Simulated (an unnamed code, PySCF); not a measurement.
Reaction R1 → P1, each structure at its B3LYP-D3(BJ)/def2-TZVP stationary point, reached from a drawn start; harmonic modes at that level show minima.
R1, BClH6OSi (SMILES BO[SiH3].Cl) (charge 0, multiplicity 1):
```csv
atom,x (Å),y (Å),z (Å)
Si,-1.3521,0.2814,0.3128
O,0.2790,0.0234,0.0184
B,1.3973,0.5690,0.5563
H,-1.9291,-1.0057,0.7425
H,-1.9605,0.7304,-0.9532
H,-1.4959,1.3077,1.3663
H,1.2976,1.4008,1.4101
H,2.4509,0.1898,0.1482
Cl,0.6900,-2.2004,-2.2636
H,0.6227,-1.2963,-1.3379
```
P1, BClH6OSi (SMILES BO.[SiH3]Cl) (charge 0, multiplicity 1):
```xyz
10

Si    -0.6141     0.2885     1.8066
Cl     1.3655    -0.3245     1.6017
H     -1.4445    -0.5691     0.9432
H     -0.6991     1.7025     1.4034
H     -0.9752     0.1181     3.2263
O      1.0520    -1.0185    -1.6564
B      0.2390    -0.0296    -2.0728
H      1.3031    -0.9490    -0.7243
H     -0.1151     0.8306    -1.3152
H     -0.1116    -0.0489    -3.2125
```

P less R. No zero-point or thermal terms. One arrangement of each flexible species, with no search for the lowest. No counterpoise correction.

Cores are frozen in the correlated methods.

Run with the unnamed code (Gaussian orbitals); PySCF for the D3/D4 terms. No computed number here is a measurement.

One of these levels gives -2.76 kcal/mol for the reaction energy. Which?
A) BLYP-D4/def2-TZVPPD
B) PBE0/def2-TZVPPD
C) HF/aug-cc-pV(D+d)Z
D) B2PLYP-D4/def2-TZVPPD

C, HF/aug-cc-pV(D+d)Z. The others give -1.54 (BLYP-D4/def2-TZVPPD), -3.73 (PBE0/def2-TZVPPD), -1.17 (B2PLYP-D4/def2-TZVPPD)

The unnamed code is a quantum-chemistry and plane-wave program.
